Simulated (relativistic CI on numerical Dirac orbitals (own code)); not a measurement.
**Fl⁶⁹⁺: computed level list**

These numbers are calculated, not measured: Dirac-Coulomb-Breit CI, orbitals from a KLI potential per configuration, model QED (radiative potential, 1s self-energy scaled to tabulated hydrogen-like ionisation energies up to Z = 110 and extrapolated), unscaled Slater integrals (own radial code, finite nucleus).

Configuration list (outside the closed core [Ar] 3d10): 4s2 4p6 4d9, 4s2 4p6 4d8 4f, 4s2 4p5 4d10, 4s2 4p5 4d9 4f, 4s 4p6 4d10, 4s 4p6 4d9 4f, 4s2 4p6 4d8 5s, 4s2 4p6 4d7 4f 5s, 4s2 4p6 4d8 5p, 4s2 4p6 4d8 5d, 4s2 4p5 4d9 5s, 4s2 4p6 4d7 5s2, 4s2 4p6 4d6 4f 5s2, 4s2 4p5 4d7 4f 5s2, 4s 4p6 4d7 4f 5s2. Double excitations out of closed p, d and f shells are left out; levels of such configurations are missing from the list, as are those of other unlisted configurations, and high levels can miss mixing partners.

The lowest level is 4s2 4p6 4d9 2D_5/2, with 100 % of that term; Hund's rules for 4s2 4p6 4d9 give 2D with J = 5/2, in agreement.

| No. | Configuration | Term | J | E (10³ cm⁻¹) | % | Lifetime (s) |
| --- | --- | --- | --- | --- | --- | --- |
| 1 | 4s2 4p6 4d9 | 2D | 5/2 | 0.0 | 100 |  |
| 2 | 4s2 4p6 4d9 | 2D | 3/2 | 1336.6 | 100 | 2.64e-08 |
| 3 | 4d8(1D) 4f | 2F° | 5/2 | 3105.3 | 29 | 3.51e-10 |
| 4 | 4d8(3F) 4f | 4P° | 3/2 | 3130.8 | 35 | 3.18e-11 |
| 5 | 4d8(3F) 4f | 4F° | 7/2 | 3142.0 | 36 | 8.81e-11 |
| 6 | 4d8(3F) 4f | 2I° | 13/2 | 3162.0 | 46 |  |
| 7 | 4d8(3F) 4f | 4G° | 9/2 | 3182.5 | 31 | 5.33e-04 |
| 8 | 4d8(1D) 4f | 2F° | 5/2 | 3192.9 | 38 | 3.35e-10 |
| 9 | 4d8(3F) 4f | 4H° | 11/2 | 3202.3 | 34 | 1.79e-03 |
| 10 | 4d8(1D) 4f | 2G° | 7/2 | 3237.3 | 34 | 1.72e-07 |
| 11 | 4d8(1D) 4f | 2D° | 3/2 | 3247.5 | 47 | 5.56e-10 |
| 12 | 4d8(1D) 4f | 2H° | 9/2 | 3273.4 | 37 | 3.11e-04 |
| 13 | 4d8(1D) 4f | 2P° | 1/2 | 3281.7 | 50 | 5.23e-07 |
| 14 | 4d8(1S) 4f | 2F° | 5/2 | 3388.1 | 55 | 3.87e-09 |
| 15 | 4d8(3F) 4f | 4I° | 15/2 | 3552.5 | 82 | 1.41e-06 |
| 16 | 4d8(3F) 4f | 2P° | 1/2 | 3561.8 | 46 | 2.99e-09 |
| 17 | 4d8(3F) 4f | 2G° | 9/2 | 3567.6 | 54 | 6.69e-07 |
| 18 | 4d8(3F) 4f | 4H° | 13/2 | 3589.1 | 67 | 1.34e-06 |
| 19 | 4d8(3F) 4f | 2F° | 7/2 | 3619.9 | 50 | 1.66e-09 |
| 20 | 4d8(1D) 4f | 2H° | 11/2 | 3622.4 | 47 | 1.07e-06 |
| 21 | 4d8(1D) 4f | 2P° | 3/2 | 3667.1 | 39 | 3.57e-12 |
| 22 | 4d8(1D) 4f | 2G° | 9/2 | 3683.0 | 47 | 9.49e-07 |
| 23 | 4d8(1D) 4f | 2D° | 5/2 | 3713.4 | 49 | 4.50e-10 |
| 24 | 4d8(3F) 4f | 4G° | 11/2 | 3717.3 | 50 | 8.98e-07 |
| 25 | 4d8(3P) 4f | 2D° | 3/2 | 3754.1 | 38 | 3.48e-12 |
| 26 | 4d8(1S) 4f | 2F° | 7/2 | 3823.1 | 54 | 1.80e-10 |
| 27 | 4d8(3F) 4f | 2D° | 5/2 | 3853.0 | 27 | 4.71e-13 |
| 28 | 4d8(1D) 4f | 2F° | 7/2 | 3857.8 | 32 | 4.64e-13 |
| 29 | 4s2 4p5 4d10 | 2P° | 3/2 | 4198.2 | 69 | 9.65e-13 |
| 30 | 4d8(3P) 4f | 4F° | 3/2 | 4409.7 | 74 | 1.09e-10 |

Energies count from the lowest computed level; ° marks odd parity; lifetimes are radiative, by E1, M1, E2, M2, E3 decay to levels of this space only; some are left blank where a channel outside the calculation adds to the decay or the decay crosses a small, uncertain gap. Percentages are summed over parent terms; the parents shown are those of the largest component, closed shells are left out there.

The mean weight of the leading LS term, summed over parents, in these 30 levels is 50 %, and that of the leading jj configuration (from the same eigenvectors) 97 %, so jj coupling describes them better and the LS labels are nominal.

At this charge energies of transitions that change n are usually good to better than 1 %, and those within a shell (Δn = 0) to a few per cent.

LS names give the leading component of a level, which can be under half, so a name can repeat, a term be missing and a line seem to break the LS rules.

Time and hardware: the calculation behind this took 2 s of wall time on one thread of Arm Neoverse V1. The host was shared with other jobs.
